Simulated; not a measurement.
A nudged elastic band was laid between two geometries of CH6Ge + ClH (10 atoms, charge 0, multiplicity 1).

Level of theory: RKS PBE-D4/def2-mTZVP.

```json
{
 "movable images": "7",
 "climbing image": "yes",
 "spring": "5.0 eV/Å²",
 "optimiser": "quadratic models (default)",
 "start path": "through a guess of the saddle point",
 "force threshold": "0.05 eV/Å",
 "iteration limit": "60",
 "end points": "relaxed"
}
```

Initial state:

```xyz
10
Properties=species:S:1:pos:R:3
Ge 0.012 0.167 -0.369
H -0.003 -0.249 1.139
H 1.490 0.403 -0.764
C -1.074 1.788 -0.613
H -2.112 1.607 -0.305
H -0.672 2.616 -0.016
H -1.072 2.088 -1.670
H -0.550 -1.027 -1.178
Cl 1.500 -2.588 2.474
H 0.852 -1.582 1.926
```

Final state:

```xyz
10
Properties=species:S:1:pos:R:3
Ge 0.680 0.098 -0.710
H -1.727 -1.421 1.936
H 1.718 0.527 -1.777
C -0.602 1.513 -0.280
H -1.301 1.167 0.491
H -0.071 2.397 0.095
H -1.172 1.795 -1.176
H 0.004 -1.238 -1.103
Cl 1.832 -0.320 1.114
H -0.992 -1.295 2.034
```

Problem. Which bonds break or form, and what moves?

Solution. Bonds broken: Ge1–H2, Cl9–H10. Bonds formed: Ge1–Cl9, H2–H10. CH6Ge + ClH becomes CH5ClGe + H2.

Problem. What energy profile does the band end with?

Solution. The run converged. The highest image is number 3 of 0 to 8, 141.8 kJ/mol above the first end and 209.1 kJ/mol above the last; the last end lies 67.3 kJ/mol below the first. A vibrational analysis at the climbing image gives one clearly imaginary mode, 941i cm⁻¹: a first-order saddle point. The orbitals stay closed-shell, which can raise the energy where a bond breaks towards radicals; this wasn't checked here.

```
image  path coordinate (Å)  energy (kJ/mol)  Ge1–H2 (Å)  Cl9–H10 (Å)  Ge1–Cl9 (Å)
    0                 0.00              0.0        1.56         1.32         4.23
    1                 0.84              1.9        1.57         1.32         3.85
    2                 1.68             37.3        1.60         1.36         3.22
    3                 2.52            141.8        1.87         1.73         2.71
    4                 3.37             32.0        2.40         2.12         2.32
    5                 4.23            -40.0        3.01         2.42         2.21
    6                 5.08            -63.6        3.69         2.74         2.20
    7                 5.94            -67.1        4.23         3.07         2.20
    8                 6.79            -67.3        3.89         3.13         2.20
```

Problem. What is the geometry of the highest image?

Solution. 
```xyz
10
Properties=species:S:1:pos:R:3
Ge 0.152 -0.130 -0.297
H -0.545 -0.199 1.438
H 1.578 0.120 -0.840
C -0.841 1.569 -0.431
H -1.891 1.450 -0.135
H -0.377 2.337 0.203
H -0.796 1.917 -1.474
H -0.605 -1.342 -0.868
Cl 1.559 -1.722 1.392
H 0.136 -0.775 1.635
```

Problem. What are the harmonic wavenumbers there?

Solution. 941i, 61, 167, 209, 286, 450, 568, 618, 683, 797, 810, 856, 871, 958, 1231, 1254, 1425, 1437, 2052, 2083, 2142, 2973, 3054, 3080 cm⁻¹.

Time of the run: 3.4 min on 2 threads of Arm Neoverse V1, on a shared host, peak memory 0.19 GiB.
